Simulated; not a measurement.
Consider the substitution at a C–S bond: `CS[C]1(F)[NH][AlH]1` + `[OH][Ge][SH]` → `C[S][Ge][OH]` + `F[C]1(S)[NH][AlH]1`.

Gas-phase electronic energies from the program, PBE0-D4/def2-TZVP geometries. CCSD(T)/CBS is the MP2 limit (def2-TZVPP, def2-QZVPP) plus CCSD(T) − MP2 in def2-TZVPP, frozen cores. DFT in def2-TZVPP. For Ge outer-core shells are correlated without core-valence functions, which leaves a few kJ/mol of doubt a bond. Scalar relativity is left out up to krypton. Each species was taken in one conformer, which may not be the lowest.

`CS[C]1(F)[NH][AlH]1`:

Z-matrix (Å, degrees):
```
C
S 1 1.804
H 1 1.092 2 111.4
H 1 1.090 2 106.9 3 -118.4
H 1 1.090 2 110.6 3 123.1
C 2 1.778 1 101.4 3 -63.8
N 6 1.446 2 119.7 1 62.5
F 6 1.397 2 109.5 1 -67.7
Al 6 1.926 2 123.8 1 134.3
H 7 1.009 6 121.1 2 -62.3
H 9 1.568 6 168.0 2 83.0
```

`[OH][Ge][SH]`:

Cartesian coordinates in Å:
```
O 0.862 1.265 0.798
Ge 0.986 0.084 -0.532
S -1.042 -0.882 -0.279
H 0.050 1.267 1.312
H -0.856 -1.735 -1.299
```

`C[S][Ge][OH]`:

Cartesian coordinates in Å:
```
C 1.318 -0.784 0.373
S 0.283 0.227 -0.720
Ge -1.551 0.436 0.546
O -2.529 1.431 -0.568
H 1.565 -1.717 -0.131
H 2.235 -0.243 0.600
H 0.800 -1.012 1.307
H -2.122 1.662 -1.408
```

`F[C]1(S)[NH][AlH]1`:

Cartesian coordinates in Å:
```
F 0.200 0.000 -1.758
C 0.175 0.131 -0.373
S 1.716 0.912 0.149
N -0.079 -1.103 0.313
Al -1.446 -0.073 0.647
H 1.649 1.960 -0.688
H 0.607 -1.846 0.314
H -2.821 0.019 1.396
```

```json
{"level": "PBE-D4", "ΔE (kJ/mol)": "9.5"}
{"level": "r2SCAN-D4", "ΔE (kJ/mol)": "10.6"}
{"level": "PBE0-D4", "ΔE (kJ/mol)": "11.1"}
{"level": "ωB97M-V", "ΔE (kJ/mol)": "13.7"}
{"level": "r2SCAN", "ΔE (kJ/mol)": "10.1"}
{"level": "MP2/def2-TZVPP", "ΔE (kJ/mol)": "11.6"}
{"level": "SCS-MP2/def2-TZVPP", "ΔE (kJ/mol)": "11.4"}
{"level": "MP2/def2-QZVPP", "ΔE (kJ/mol)": "11.4"}
```

(1) What does CCSD(T)/CBS give? (Best estimate.)

Largest T1 diagnostic among the species: 0.015.

## Answers

(1) The calculation gave: +10.8 kJ/mol. The listed levels differ from it by -1.3, -0.2, 0.3, 2.9, -0.7, 0.8, 0.6, 0.6 kJ/mol.

CCSD(T)/CBS has its own doubt, a few kJ/mol and more with outer-core shells, so smaller differences from it don't rank the levels.

Wall times of runs on species here (5 to 11 atoms): PBE-D4/def2-TZVPP single point (4 runs), 1.8 to 4.2 s each; B97M-V/def2-TZVPP single point (3 runs), 6.5 to 16 s each; MP2/def2-QZVPP single point (3 runs), 10 to 28 s each; PBE0-D4/def2-TZVP vibrational analysis (3 runs), 52 s to 5.2 min each. They ran on 2 to 4 threads of various AMD EPYC, Arm Neoverse and Intel Xeon processors (where recorded). Some hosts were shared, so the times are rough. The program was a development build.
